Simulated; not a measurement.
A set of 12 reactions (ligand exchange), with CCSD(T)/CBS values in kJ/mol:

| reaction | ΔE |
| --- | --- |
| `CB[SiH2][AlH2]` + `C=N` → `C=NBC` + `[AlH2][SiH3]` | -115.9 |
| `CO[SiH2]Cl` + `C[SiH2]O` → `C[SiH2]O[SiH2]Cl` + CH₃OH | -19.1 |
| `O=CB[SiH3]` + `O[SiH2][AlH2]` → `[AlH2][SiH2]O[SiH3]` + `BC=O` | -113.0 |
| `C[SiH2]OB[SiH3]` + `N[SiH3]` → `[SiH3]BN[SiH3]` + `C[SiH2]O` | -2.4 |
| `N[SiH2][AlH][SiH2]S` + `BNC` → `BN(C)[SiH2]S` + `N[SiH2][AlH2]` | -11.3 |
| `[MgH][N]([SiH3])[SiH3]` + H–F → `[F][MgH]` + `[SiH3]N[SiH3]` | -78.9 |
| `C=CC[SiH3]` + `[OH][Zn][O][SiH3]` → `[SiH3][O][Zn][O][SiH3]` + `C=CC` | -111.8 |
| `F[SiH2][SiH2]Cl` + CH₃OH → `CO[SiH2][SiH2]Cl` + H–F | 33.7 |
| `F[SiH]([AlH2])[GeH3]` + `[SiH3]S` → `[SiH3][S][GeH3]` + `F[SiH2][AlH2]` | -33.2 |
| `[Na][Br]` + H₂S → `[Na][SH]` + HBr | 98.9 |
| `C[SiH](O)[Si](O)(O)O` + `C[Si](O)(O)O` → `C[SiH](O)O[Si](C)(O)O` + `O[SiH](O)O` | -152.5 |
| `O[SiH](F)S[SiH2]Cl` + H₂Te → `O[SiH](F)[TeH]` + `S[SiH2]Cl` | 14.2 |

Computed with an electronic-structure code on PBE0-D4/def2-TZVP structures; ΔE is electronic, products minus reactants. CBS: MP2 limit from def2 TZ/QZ plus the TZ coupled-cluster correction, frozen cores. This one scheme is used for every species. DFT in def2-TZVPP. B3LYP here is the variant with VWN-RPA as its local correlation; programs differ in this. def2 core potentials past Kr. For Br, Ge, Mg, Na, Te outer-core shells are correlated without core-valence functions, which leaves a few kJ/mol of doubt a bond. Scalar relativity is left out up to krypton. One conformer a species, not always the lowest. Close contacts that the SMILES don't draw, and that count in the energies: S···Al 2.50 Å in `N[SiH2][AlH][SiH2]S`.

(1) Give the mean, mean absolute and largest difference (level minus CCSD(T)/CBS, kJ/mol) for: PBE-D4, r2SCAN-D4, B3LYP-D4, ωB97M-V, PBE, r2SCAN, B3LYP, SCS-MP2/def2-TZVPP, CCSD/def2-TZVPP, CCSD(T)/def2-TZVPP, SCS-MP2/def2-QZVPP, HF/CBS(def2), MP2/CBS(def2), CCSD/CBS(def2). (Estimate.)

The largest T1 diagnostic in the set is 0.021, for `BC=O` (customary mark 0.02).

CCSD(T)/CBS is a level of theory with its own doubt, and the functionals carry their triple-zeta basis error, so these figures describe this set and don't rank the functionals.

## Answers

(1) The program gave:
```tsv
level	mean	mean absolute	largest
PBE-D4	8.5	12.5	32.3
r2SCAN-D4	3.3	6.0	16.5
B3LYP-D4	-0.6	3.8	-12.9
ωB97M-V	-0.1	3.1	-10.5
PBE	8.3	14.1	32.6
r2SCAN	3.3	6.3	16.6
B3LYP	-0.9	6.8	-21.8
SCS-MP2/def2-TZVPP	-4.0	5.6	-12.3
CCSD/def2-TZVPP	-1.1	2.9	-5.5
CCSD(T)/def2-TZVPP	0.4	0.9	3.7
SCS-MP2/def2-QZVPP	-4.6	5.7	-13.0
HF/CBS(def2)	-10.4	18.8	-34.6
MP2/CBS(def2)	-3.1	3.5	-7.8
CCSD/CBS(def2)	-1.5	2.6	-5.6
```

Wall-clock times of runs on species here (2 to 18 atoms): PBE-D4/def2-TZVPP single point (45 runs), 0.2 to 7.5 s each on 2 to 4 threads, plus one NVIDIA H100 GPU for 4 of the runs; r2SCAN-D4/def2-TZVPP single point (45 runs), 0.45 to 11 s each on 2 to 4 threads, plus one NVIDIA H100 GPU for 4 of the runs; MP2/def2-QZVPP single point (29 runs), 4.2 to 46 s each on 2 to 4 threads, plus one NVIDIA H100 GPU for 3 of the runs; PBE0-D4/def2-TZVP vibrational analysis (38 runs), 1.2 s to 5.6 min each on 2 to 4 threads, plus one NVIDIA H100 GPU for one of the runs. They ran on various AMD EPYC, Arm Neoverse and Intel Xeon processors (where recorded). Some hosts and some GPUs were shared with other jobs. The program was a development build.
